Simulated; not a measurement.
Reactions of CH₄FISi, SMILES `C[SiH](F)I`.

Program: an electronic-structure code. Geometries: PBE0-D4/def2-TZVP. ΔE: electronic, gas phase. CCSD(T)/CBS is the MP2 limit (def2-TZVPP, def2-QZVPP) plus CCSD(T) − MP2 in def2-TZVPP, frozen cores. This one scheme is used for every species, atoms too. For atomizations the MP2-based limit and the directly extrapolated one differ by several kJ/mol either way, and by 10 to 25 for some Ge, Se and Sn compounds, so smaller differences from it don't rank the levels. Open shells (•) are unrestricted, without spin–orbit coupling. Spin–orbit coupling would lower the free atoms: a little for C, F, Si; strongly for I. def2 core potentials past Kr. Bonds to I are less sure, by a few kJ/mol each and by 10 to 20 or more in all where they break to atoms, as the def2 sets lack core-valence functions. One conformer a species, not always the lowest.

Problem. Order these by ΔE at CCSD(T)/CBS, lowest first. (Estimate.)
A. `C[SiH](F)I` + PH₃ → `C[SiH](F)P` + HI
B. `C[SiH](F)I` + `[CH3]`• → `C[Si](F)I`• + CH₄
C. `C[SiH](F)I` + `C[SiH](S)C#N` → `F[SiH](S)I` + `C[SiH](C)C#N`
D. `C[SiH](F)I` + `CC(=N)[SiH3]` → `C/N=C(\C)[SiH3]` + `F[SiH2]I`
E. `C[SiH](F)I` + H• → `C[Si](F)I`• + H₂
F. `C[SiH](F)I` → C• + F• + 4 H• + I• + Si•
G. `C[SiH](F)I` + CH₄ → `C[SiH](C)I` + H–F
H. `C[SiH](F)I` → I• + `C[SiH]F`•

Solution. B (-0.64 eV), E (-0.52 eV), C (+0.03 eV), A (+0.78 eV), D (+0.89 eV), G (+1.40 eV), H (+3.93 eV), F (+29.47 eV).

Largest T1 diagnostic: 0.013, for PH₃.

Wall-clock times of runs on species here (2 to 14 atoms): PBE0-D4/def2-TZVPP single point (17 runs), 0.05 to 4.6 s each; MP2/def2-QZVPP single point (11 runs), 5.5 to 43 s each; PBE0-D4/def2-TZVP relaxation (17 runs), 0.15 to 58 s each; CCSD(T)/def2-TZVPP single point (17 runs), 0.1 s to 7.9 min each. They ran on 2 to 4 threads of Arm Neoverse V1 or Arm Neoverse V2 (where recorded). Some hosts were shared, and the program was a development build.
